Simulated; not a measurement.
Values are calculated unless marked as measured or tabulated.
All-electron atom: Fr2+ in [Hg] 6p5.

Code: a radial shooting solver on a logarithmic mesh with Libxc functionals. Model: scalar-relativistic Kohn-Sham, SCAN, spin-polarised, spherical densities, finite nucleus; open shells are filled with parallel spins first (spin-orbit coupling, left out, can overturn this in heavy ions); meta-GGA in the generalised Kohn-Sham scheme; Fermi nuclear charge, rms radius 5.6951 fm.

Energy parts (eV):
part                       energy
total                  -659908.12
kinetic                 759148.19
electron-nucleus      -1655675.62
Hartree                 248291.32
exchange-correlation    -11672.01

Orbitals (lengths in bohr, moments of r in powers of bohr; r(max) is where P^2 peaks; r(90%) holds 90 % of the orbital's charge):
orbital  occ.  eigenvalue (eV)      <r>  r(90%)    r(max)
1s up       1        -101440.2  0.01480  0.0273  0.008953
1s down     1        -101440.1  0.01480  0.0273  0.008953
2s up       1        -18604.67  0.06219  0.0969   0.05249
2s down     1        -18604.65  0.06219  0.0969   0.05249
2p up       3        -15730.88  0.05718  0.0934   0.04426
2p down     3        -15730.85  0.05718  0.0934   0.04426
3s up       1        -4616.419   0.1603   0.235    0.1481
3s down     1        -4616.398   0.1603   0.235    0.1481
3p up       3        -3802.555   0.1634   0.244    0.1495
3p down     3        -3802.531   0.1634   0.244    0.1495
3d up       5        -3032.030   0.1485   0.230    0.1223
3d down     5        -3032.002   0.1485   0.230    0.1223
4s up       1        -1136.835   0.3500   0.500    0.3316
4s down     1        -1136.807   0.3500   0.500    0.3316
4p up       3        -869.3234   0.3747   0.542    0.3516
4p down     3        -869.2984   0.3747   0.542    0.3516
4d up       5        -577.8933   0.3912   0.580    0.3560
4d down     5        -577.8577   0.3912   0.580    0.3560
4f up       7        -262.7767   0.3972   0.622    0.3147
4f down     7        -262.7260   0.3972   0.622    0.3147
5s up       1        -241.3315   0.7511    1.06    0.7045
5s down     1        -241.3118   0.7514    1.06    0.7045
5p down     3        -162.5149   0.8473    1.21    0.7831
5p up       3        -162.5025   0.8473    1.21    0.7827
5d up       5         -74.7523    1.033    1.52    0.9034
5d down     5         -74.6569    1.031    1.52    0.9035
6s up       1         -44.9895    1.750    2.50     1.577
6s down     1         -43.9196    1.744    2.50     1.566
6p up       3         -27.6904    2.135    3.07     1.893
6p down     2         -26.6570    2.147    3.10     1.923

The highest occupied level is 6p down at -26.657 eV. The density falls to 0.001 e/bohr^3 at r = 3.95 bohr. Summed over all electrons, <r^2> = 56.91 bohr^2, which gives a Langevin (diamagnetic) susceptibility term of -45.1 x 10^-6 cm^3/mol.

The run behind this needed 0.31 s (wall time) on one thread (processor not recorded).
